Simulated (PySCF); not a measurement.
**Substituent chemical shifts**

Parent skeleton `[SH:1][SiH2:2][NH:3][CH:4]1[CH2:5][CH2:6]1`; one hydrogen on atom 4 is replaced by X. Hydrogens on one atom are averaged.

All values are calculated (PySCF): structure optimised with GFN2-xTB, GIAO PBE0/pcSseg-1 shieldings. One averaged value for each set of equivalent atoms, isolated molecule, single conformer, non-relativistic.

δ = σ(ref) − σ, references computed at the same level: CS2 for $^{33}$S (σ = 503.73 ppm); $^{29}$Si (σ = 349.16 ppm), $^{13}$C (σ = 186.93 ppm), $^{1}$H (σ = 31.72 ppm) against TMS; NH3 for $^{15}$N (σ = 267.73 ppm).

Parent (X = H): S1 -235.4, Si2 -33.8, N3 52.3, C4 25.6, C5/C6 10.9, H(S1) 0.18, H(Si2) 5.17, H(C5)/H(C6) 0.48 ppm. Effects are Δδ = δ(X) − δ(H), positive for deshielding.

Q: Give Δδ (ppm) for X = C2H5, CH=NMe, CH2CN, ethynyl, CH2NH2, isopropenyl.

A: 
```
          X                 SMILES     S1   Si2     N3     C4  C5/C6  H(S1)  H(Si2)  H(C5)/H(C6)
       C2H5      CCC1(N[SiH2]S)CC1   -7.3  -6.6   +0.2  +13.0   +3.8  +0.08   +0.05        +0.02
     CH=NMe  C/N=C/C1(N[SiH2]S)CC1  -24.5  -4.3  -14.9  +17.3   +3.2  -0.07   +0.06        +0.43
      CH2CN    N#CCC1(N[SiH2]S)CC1  -11.4  -2.0   -0.5  +10.4   +3.6  +0.13   +0.02        +0.24
    ethynyl     C#CC1(N[SiH2]S)CC1  -38.1  -0.1   -8.1   +1.0  +10.0  -0.55   +0.26        +0.53
     CH2NH2      NCC1(N[SiH2]S)CC1   -1.2  +3.5   -9.8  +13.9   +7.0  +0.15   +0.19        -0.01
isopropenyl  C=C(C)C1(N[SiH2]S)CC1  -38.5  -3.7  -12.2  +17.0   +4.0  -0.65   +0.27        +0.21
```

Q: Which position responds most, and to which substituents?

A: S1: from -38.5 ppm with isopropenyl to -1.2 ppm with CH2NH2.

Experimental scales use liquid or dissolved standards, which lie at an offset from isolated NH3 (liquid NH3: subtract about 20 ppm).

Time and hardware: 7 timed runs behind this (PBE0/pcSseg-1 NMR shielding; inputs of 15 to 22 atoms) took 35 to 96 s of wall time each (median 86 s), on one thread of Arm Neoverse N1. The hosts were shared with other jobs, which can slow a run.
